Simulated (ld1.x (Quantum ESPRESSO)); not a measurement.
**LDA (PZ) TM dataset for carbon, non-relativistic all-electron reference.**

ld1.x (Quantum ESPRESSO) 7.5 was run on this input:

```
&input
   title='C', zed=6., rel=0, dft='PZ', iswitch=3,
   config='[He] 2s2 2p1.75',
   nld=2, rlderiv=2.65, eminld=-3.0, emaxld=5.0, deld=0.02
 /
 &inputp
   pseudotype=2, tm=.true., lloc=0,
   nlcc=.true., rcore=1.00,
   file_pseudopw='C.UPF', file_wfcaegen='ae.wfc', file_wfcncgen='nc.wfc', file_beta='beta', file_chi='chi'
 /
2
2P  2  1   1.75   0.00  2.45  2.45  0.0
2S  1  0   2.00   0.00  0.95  0.95  0.0
 &test
   configts(1)='2s2 2p1.75'
 /
```

Command:

```bash
ld1.x < C.in > C.out
```

Output (shortened: banner, matrices, multipoles, cross overlaps and the repeated all-electron block are left out):

```
Program LD1 v.7.5
     --------------------------- All-electron run ----------------------------

     C

     atomic number is  6.00
     dft =PZ   lsd =0 sic =0 latt =0  beta=0.20 tr2=1.0E-14
     Exchange-correlation= PZ
                           (   1   1   0   0   0   0   0)
     mesh =1073 r(mesh) = 100.30751 a.u. xmin = -7.00 dx = 0.01250
     1 Ry =  13.60569312 eV

     n l     nl                  e(Ry)          e(Ha)          e(eV)
     1 0     1S 1( 2.00)       -20.1333       -10.0667      -273.9281
     2 0     2S 1( 2.00)        -1.2003        -0.6001       -16.3303
     2 1     2P 1( 1.75)        -0.5897        -0.2948        -8.0229

     final scf error:  5.2E-15 reached in  23 iterations

     Etot =     -74.725358 Ry,     -37.362679 Ha,   -1016.690283 eV

     Ekin =      74.264455 Ry,      37.132228 Ha,    1010.419390 eV
     Encl =    -173.654480 Ry,     -86.827240 Ha,   -2362.689562 eV
     Eh   =      33.976612 Ry,      16.988306 Ha,     462.275362 eV
     Exc  =      -9.311946 Ry,      -4.655973 Ha,    -126.695473 eV

     normalization and overlap integrals

     s(1S/1S) =  1.000000  <r> =   0.2728  <r2> =    0.1009  r(max) =   0.1752
     s(2S/2S) =  1.000000  <r> =   1.5563  <r2> =    2.9237  r(max) =   1.2011
     s(2P/2P) =  1.000000  <r> =   1.7031  <r2> =    3.7477  r(max) =   1.1714

     ------------------------ End of All-electron run ------------------------

     --------------------- Generating NC pseudopotential ---------------------

      Generating local pot.: lloc=0, matching radius rcloc =   0.9500

      Computing core charge for nlcc:

       r > 1.01 : true rho core
       r < 1.01 : rho core = a sin(br)/r    a=   0.09  b=   2.80

      Integrated core pseudo-charge :   0.04

      Wfc   2P  rcut= 2.480  Using Troullier-Martins method

     ------------------- End of pseudopotential generation -------------------

     Computing logarithmic derivative in   2.65650
     Computing logarithmic derivative in   2.65650
     Computing the partial wave expansion
       no projector for channel:   0
     R is outside the sphere for l=    1 j= 0.00

     ---------------------- Testing the pseudopotential ----------------------

     C

     atomic number is  6.00   valence charge is  4.00
     dft =PZ   lsd =0 sic =0 latt =0  beta=0.20 tr2=1.0E-14
     mesh =1073 r(mesh) = 100.30751 xmin = -7.00 dx = 0.01250

     n l     nl             e AE (Ry)        e PS (Ry)    De AE-PS (Ry)
     1 0     2S   1( 2.00)       -1.20025       -1.20025       -0.00000
     2 1     2P   1( 1.75)       -0.58967       -0.58967       -0.00000

     eps = 8.2E-15  iter =  7

     Etot =     -74.725358 Ry,     -37.362679 Ha,   -1016.690283 eV
     Etotps =   -10.501420 Ry,      -5.250710 Ha,    -142.879102 eV

     Ekin =       5.544570 Ry,       2.772285 Ha,      75.437714 eV
     Encl =     -19.855554 Ry,      -9.927777 Ha,    -270.148569 eV
     Ehrt =       7.826301 Ry,       3.913150 Ha,     106.482248 eV
     Ecxc =      -2.623827 Ry,      -1.311913 Ha,     -35.698984 eV
     (Ecc =      -0.013769 Ry,      -0.006884 Ha,      -0.187336 eV)
     Epseu=      -1.392910 Ry,      -0.696455 Ha,     -18.951511 eV

     ---------------------- End of pseudopotential test ----------------------
```

Generation and configuration tests took about 0.57 s on one core of a shared server CPU.

Transferability test of the new file with ld1.x, input:

```
&input
   title='C', zed=6., rel=0, dft='PZ', iswitch=2,
   config='[He] 2s2 2p1.75'
 /
 &test
   file_pseudo='C.UPF', nconf=10,
   configts(1)='2s2 2p1.75',
   configts(2)='2s2 2p2',
   configts(3)='2s2 2p1',
   configts(4)='2s2 2p0',
   configts(5)='2s1 2p3',
   configts(6)='2s1 2p0',
   configts(7)='2s2 2p2.3',
   configts(8)='2s2 2p1.5',
   configts(9)='2s2 2p1.75', lsdts(9)=1,
   configts(10)='2s2 2p2', lsdts(10)=1
 /
```

```bash
ld1.x < C.test.in > C.test.out
```

Pseudopotential blocks of its output, shortened (energy terms left out; the distinct warnings before each block abridged to one line each):

```
     ---------------------- Testing the pseudopotential ----------------------

     n l     nl             e AE (Ry)        e PS (Ry)    De AE-PS (Ry)
     1 0     2S   1( 2.00)       -1.20025       -1.20025       -0.00000
     2 1     2P   1( 1.75)       -0.58967       -0.58967       -0.00000

     eps = 3.7E-18  iter =  9

     Etot =     -74.725358 Ry,     -37.362679 Ha,   -1016.690283 eV
     Etotps =   -10.501421 Ry,      -5.250710 Ha,    -142.879108 eV

     ---------------------- End of pseudopotential test ----------------------

          ---------------------- Testing the pseudopotential ----------------------

     n l     nl             e AE (Ry)        e PS (Ry)    De AE-PS (Ry)
     1 0     2S   1( 2.00)       -1.00195       -1.00154       -0.00041
     2 1     2P   1( 2.00)       -0.39860       -0.39941        0.00081

     eps = 5.5E-15  iter = 10

     Etot =     -74.848524 Ry,     -37.424262 Ha,   -1018.366055 eV
     Etotps =   -10.624712 Ry,      -5.312356 Ha,    -144.556565 eV
     dEtot_ae =      -0.123167 Ry
     dEtot_ps =      -0.123291 Ry,   Delta E=       0.000124 Ry

     ---------------------- End of pseudopotential test ----------------------

          ---------------------- Testing the pseudopotential ----------------------

     n l     nl             e AE (Ry)        e PS (Ry)    De AE-PS (Ry)
     1 0     2S   1( 2.00)       -1.88106       -1.87703       -0.00404
     2 1     2P   1( 1.00)       -1.25871       -1.24654       -0.01217  !

     eps = 8.7E-15  iter =  8

     Etot =     -74.040663 Ry,     -37.020332 Ha,   -1007.374544 eV
     Etotps =    -9.820143 Ry,      -4.910072 Ha,    -133.609852 eV
     dEtot_ae =       0.684694 Ry
     dEtot_ps =       0.681278 Ry,   Delta E=       0.003417 Ry

     ---------------------- End of pseudopotential test ----------------------

          ---------------------- Testing the pseudopotential ----------------------

     n l     nl             e AE (Ry)        e PS (Ry)    De AE-PS (Ry)
     1 0     2S   1( 2.00)       -2.95128       -2.91685       -0.03443  !
     2 1     2P   1( 0.00)       -2.34087       -2.27132       -0.06955  !

     eps = 1.2E-15  iter =  7

     Etot =     -72.257381 Ry,     -36.128691 Ha,    -983.111752 eV
     Etotps =    -8.072710 Ry,      -4.036355 Ha,    -109.834811 eV
     dEtot_ae =       2.467977 Ry
     dEtot_ps =       2.428711 Ry,   Delta E=       0.039266 Ry

     ---------------------- End of pseudopotential test ----------------------

          ---------------------- Testing the pseudopotential ----------------------

     n l     nl             e AE (Ry)        e PS (Ry)    De AE-PS (Ry)
     1 0     2S   1( 1.00)       -1.03416       -1.03761        0.00345
     2 1     2P   1( 3.00)       -0.42824       -0.43252        0.00429

     eps = 1.5E-15  iter =  7

     Etot =     -74.243874 Ry,     -37.121937 Ha,   -1010.139359 eV
     Etotps =   -10.021056 Ry,      -5.010528 Ha,    -136.343407 eV
     dEtot_ae =       0.481484 Ry
     dEtot_ps =       0.480365 Ry,   Delta E=       0.001119 Ry

     ---------------------- End of pseudopotential test ----------------------

          Warning: n=2, l=1 expected 0 nodes, found 1
     ---------------------- Testing the pseudopotential ----------------------

     n l     nl             e AE (Ry)        e PS (Ry)    De AE-PS (Ry)
     1 0     2S   1( 1.00)       -4.10449       -4.04818       -0.05632  !
     2 1     2P   1( 0.00)       -3.53359       -3.39601       -0.13758  !

     eps = 2.8E-15  iter =  4

     Etot =     -68.733239 Ry,     -34.366620 Ha,    -935.163361 eV
     Etotps =    -4.592874 Ry,      -2.296437 Ha,     -62.489229 eV
     dEtot_ae =       5.992118 Ry
     dEtot_ps =       5.908547 Ry,   Delta E=       0.083571 Ry

     ---------------------- End of pseudopotential test ----------------------

          ---------------------- Testing the pseudopotential ----------------------

     n l     nl             e AE (Ry)        e PS (Ry)    De AE-PS (Ry)
     1 0     2S   1( 2.00)       -0.78741       -0.78607       -0.00134
     2 1     2P   1( 2.30)       -0.19427       -0.19496        0.00069

     eps = 8.0E-15  iter = 14

     Etot =     -74.936721 Ry,     -37.468360 Ha,   -1019.566026 eV
     Etotps =   -10.713154 Ry,      -5.356577 Ha,    -145.759892 eV
     dEtot_ae =      -0.211363 Ry
     dEtot_ps =      -0.211734 Ry,   Delta E=       0.000371 Ry

     ---------------------- End of pseudopotential test ----------------------

          ---------------------- Testing the pseudopotential ----------------------

     n l     nl             e AE (Ry)        e PS (Ry)    De AE-PS (Ry)
     1 0     2S   1( 2.00)       -1.41380       -1.41355       -0.00025
     2 1     2P   1( 1.50)       -0.79752       -0.79541       -0.00211

     eps = 1.2E-15  iter =  9

     Etot =     -74.552295 Ry,     -37.276147 Ha,   -1014.335644 eV
     Etotps =   -10.328588 Ry,      -5.164294 Ha,    -140.527597 eV
     dEtot_ae =       0.173063 Ry
     dEtot_ps =       0.172833 Ry,   Delta E=       0.000230 Ry

     ---------------------- End of pseudopotential test ----------------------

          ---------------------- Testing the pseudopotential ----------------------

     n l     nl             e AE (Ry)        e PS (Ry)    De AE-PS (Ry)
     1 0     2S   1( 1.00)       -1.25826       -1.26351        0.00525  !
     2 1     2P   1( 1.75)       -0.64498       -0.64836        0.00339
     1 0     2S   2( 1.00)       -1.08910       -1.08088       -0.00822  !
     2 1     2P   2( 0.00)       -0.48528       -0.48065       -0.00464

     eps = 1.0E-15  iter = 13

     Etot =     -74.794713 Ry,     -37.397356 Ha,   -1017.633907 eV
     Etotps =   -10.574094 Ry,      -5.287047 Ha,    -143.867873 eV
     dEtot_ae =      -0.069355 Ry
     dEtot_ps =      -0.072673 Ry,   Delta E=       0.003318 Ry

     ---------------------- End of pseudopotential test ----------------------

          ---------------------- Testing the pseudopotential ----------------------

     n l     nl             e AE (Ry)        e PS (Ry)    De AE-PS (Ry)
     1 0     2S   1( 1.00)       -1.05892       -1.06360        0.00468
     2 1     2P   1( 2.00)       -0.45169       -0.45584        0.00415
     1 0     2S   2( 1.00)       -0.87736       -0.86773       -0.00963  !
     2 1     2P   2( 0.00)       -0.28506       -0.28049       -0.00457

     eps = 5.2E-15  iter = 13

     Etot =     -74.931478 Ry,     -37.465739 Ha,   -1019.494688 eV
     Etotps =   -10.711829 Ry,      -5.355914 Ha,    -145.741858 eV
     dEtot_ae =      -0.206120 Ry
     dEtot_ps =      -0.210408 Ry,   Delta E=       0.004288 Ry

     ---------------------- End of pseudopotential test ----------------------
```
